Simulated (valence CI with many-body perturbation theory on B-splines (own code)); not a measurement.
Questions on Cn LXXXI

Calculated by relativistic CI+MBPT: four valence electrons over a frozen Dirac-Fock core [Ar] 3d10, radial functions for each j: 11 s, 11 p, 10 d, 8 f, 5 g, 2 h, with the one-electron correlation potential Σ1, the two-electron term Σ2, the three-electron term Σ3, Breit, model QED; selected CI, second order for the rest, scaled by the run's own slope (own B-spline code, finite nucleus).

No measured spectrum was set against this ion. As an estimate, large intervals hold to a few tenths of a per cent, small ones and those within an open d or f shell to about a per cent. Among the levels kept, up to 630 cm⁻¹ of a level comes from second order outside the variational space, and about a tenth of that is noise between levels of different J, which matters for small intervals. The start configuration was taken from a lighter ion of the sequence.

Levels are named by their leading jj configuration (3d3/2^4 stands for four electrons in 3d with j = 3/2), which in mixed levels can hold well under half, so a name can repeat and another be missing.

Rates and lifetimes use the calculated energies. Strong lines usually hold to 10 to 20 %, long lifetimes can be off by a factor of two.

(1) What is the ground level?

(2) What is the ionisation energy?

(3) Where does the other parity begin?

(4) Name the longest-lived excited levels whose lifetime is computed, and their main decay.

(5) Among levels below 25026 × 10³ cm⁻¹, which E1 lines absorb most strongly from the ground level?

(6) How well does LS coupling describe the low levels?

Results:

(1) (4s^2 4p1/2^2) J=0, composition 67 % 4s²4p² ³P + 33 % 4s²4p² ¹S.

(2) 7650.1 eV.

(3) At (4s 4p1/2^2 4p3/2) J=2, 9339.1 × 10³ cm⁻¹.

(4) (4s^2 4p1/2 4p3/2) J=2 at 7697.5 × 10³ cm⁻¹ lives 788 ps, mostly by E2 to (4s^2 4p1/2^2) J=0; (4s^2 4p1/2 4p3/2) J=1 at 7642.4 × 10³ cm⁻¹ lives 223 ps, mostly by M1 to (4s^2 4p1/2^2) J=0.

(5) to (4s^2 4p1/2 4d3/2) J=1 at 0.9704 nm, f = 2.50; to (4s 4p1/2^2 4p3/2) J=1 at 1.049 nm, f = 0.919; to (4s^2 4p1/2 5s) J=1 at 0.4163 nm, f = 0.119.

(6) Among the lowest 20 levels the leading LS term, summed over configurations, holds 54 % on average. For single configurations the figures are 53 % in LS and 99 % in jj coupling. Terms mix most in the J = 2 level at 13337 × 10³ cm⁻¹, where the leading one holds 26 %.

Timing: the calculation behind this took 2.4 min of wall time on one thread of Arm Neoverse V2. The host was shared, so the time is rough.
